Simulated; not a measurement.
Task: Hs32+, 76 electrons, occupied as [Xe] 4f14 5d8. All-electron calculation, scalar-relativistic Kohn-Sham, r2SCAN, spin-polarised, spherical densities, finite nucleus; open shells are filled with parallel spins first (spin-orbit coupling, left out, can overturn this in heavy ions); meta-GGA in the generalised Kohn-Sham scheme; Fermi nuclear charge, rms radius 5.97 fm (estimated from 0.836 A^(1/3) + 0.57 fm). Program: a radial shooting solver on a logarithmic mesh with Libxc functionals. Some entries of the table are withheld. Estimate them.

| orbital | occ. | eigenvalue (eV) | <r^2> (bohr^2) |
|---|---|---|---|
| 1s down | 1 | -175258.5 | 0.0001598 |
| 1s up | 1 | -175258.5 | 0.0001598 |
| 2s up | 1 | -35854.75 | 0.002334 |
| 2s down | 1 | -35853.55 | 0.002334 |
| 2p up | 3 | -27842.08 | 0.002341 |
| 2p down | 3 | -27840.98 | 0.002341 |
| 3s up | 1 | -10224.90 | 0.01508 |
| 3s down | 1 | -10224.60 | 0.01508 |
| 3p up | 3 | -8068.122 | 0.01760 |
| 3p down | 3 | -8067.777 | 0.01760 |
| 3d up | 5 | -6653.374 | 0.01495 |
| 3d down | 5 | -6652.563 | 0.01495 |
| 4s up | 1 | -3526.657 | 0.06709 |
| 4s down | 1 | -3525.737 | 0.06711 |
| 4p up | 3 | -2821.376 | 0.08271 |
| 4p down | 3 | -2820.770 | 0.08271 |
| 4d up | 5 | -2277.587 | 0.08865 |
| 4d down | 5 | -2276.750 | 0.08863 |
| 4f up | 7 | -1762.863 | (1) |
| 4f down | 7 | -1761.900 | (2) |
| 5s up | 1 | -1523.117 | (3) |
| 5s down | 1 | -1519.290 | (4) |
| 5p up | 3 | (5) | 0.3114 |
| 5p down | 3 | (6) | 0.3111 |
| 5d up | 5 | -1061.142 | 0.3660 |
| 5d down | 3 | -1056.400 | 0.3662 |

Result: 
(1) 4f up <r^2> (bohr^2): 0.07998
(2) 4f down <r^2> (bohr^2): 0.07992
(3) 5s up <r^2> (bohr^2): 0.2489
(4) 5s down <r^2> (bohr^2): 0.2484
(5) 5p up eigenvalue (eV): -1275.046
(6) 5p down eigenvalue (eV): -1270.431

The calculation behind this took 0.29 s of wall time on one thread (processor not recorded).
